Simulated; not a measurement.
Reactions of C3H8BCl, SMILES `CC(C)BCl`.

Program: an electronic-structure code. Geometries: PBE0-D4/def2-TZVP. ΔE: electronic, gas phase. CCSD(T)/CBS adds triple-zeta CCSD(T) − MP2 to the extrapolated MP2 energy (def2 sets, frozen cores). This one scheme is used for every species, atoms too. DFT in def2-TZVPP. Open shells (•) are unrestricted, without spin–orbit coupling. Spin–orbit coupling would lower the free atoms: a little for B, C, Cl. Bonds to Br are less sure, by a few kJ/mol each and by 10 to 20 or more in all where they break to atoms, as the def2 sets lack core-valence functions. Scalar relativity is left out up to krypton. One conformer a species, not always the lowest. Close contacts that the SMILES don't draw, and that count in the energies: Cl···Al 2.55 Å in `[CH3][Al]([CH3])[O]BCl`.

| reaction | PBE-D4 (kcal/mol) | ωB97X-V (kcal/mol) | B2PLYP (kcal/mol) |
| --- | --- | --- | --- |
| `CC(C)BCl` → `BCl` + propene | 35.1 | 35.9 | 30.3 |
| `CC(C)BCl` + CH₃OH → `COBCl` + propane | -34.2 | -34.8 | -36.7 |
| `CC(C)BCl` + H₂ → `BC(C)C` + HCl | 22.2 | 20.4 | 20.2 |
| `CC(C)BCl` + `[CH3][Al]([CH3])[OH]` → `[CH3][Al]([CH3])[O]BCl` + propane | -38.6 | -38.8 | -38.9 |
| `CC(C)BCl` + HBr → `ClBBr` + propane | -18.9 | -17.9 | -19.6 |
| `CC(C)BCl` → B• + 3 C• + Cl• + 8 H• | 1214.5 | 1195.7 | 1183.1 |
| `CC(C)BCl` + SiH₄ → `CC([SiH3])BCl` + CH₄ | -14.5 | -12.8 | -13.2 |

Give the CCSD(T)/CBS values in the same order. (An estimate is asked.)

Computed: 33.6, -34.2, 21.0, -38.6, -18.5, 1191.6, -13.5 kcal/mol.

Largest T1 diagnostic: 0.014, for B•.

Wall times of runs on species here (2 to 13 atoms): PBE0-D4/def2-TZVPP single point (16 runs), 0.05 to 6.5 s each on 2 to 4 threads, plus one NVIDIA H100 GPU for one of the runs; PBE0-D4/def2-TZVP vibrational analysis (14 runs), 0.15 s to 5.3 min each on 2 to 4 threads. They ran on various AMD EPYC, Arm Neoverse and Intel Xeon processors (where recorded). Some hosts and some GPUs were shared, and the program was a development build.
